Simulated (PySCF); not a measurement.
Po: ionisation energy

Po [Xe] 4f14 5d10 6s2 6p4 (3P) → Po⁺ [Xe] 4f14 5d10 6s2 6p3 (4S), as a difference of total energies. All numbers are calculated (PySCF 2.14, scalar relativity by spin-free X2C-1e, in x2c-QZVPPall (16s10p9d6f1g, 142 functions)). The calculations carry no spin-orbit coupling.

```json
{"method": "UHF", "ionisation energy (eV)": "7.278"}
{"method": "TPSS", "ionisation energy (eV)": "8.289"}
{"method": "MN15", "ionisation energy (eV)": "8.369"}
```

Spin-orbit coupling is strong in these open shells (close to jj coupling). The scalar numbers leave it out and a first-order estimate fails, so it can dominate the gap to the real levels.

For comparison: 8.418 eV (measured; NIST Atomic Spectra Database, ionization energies).
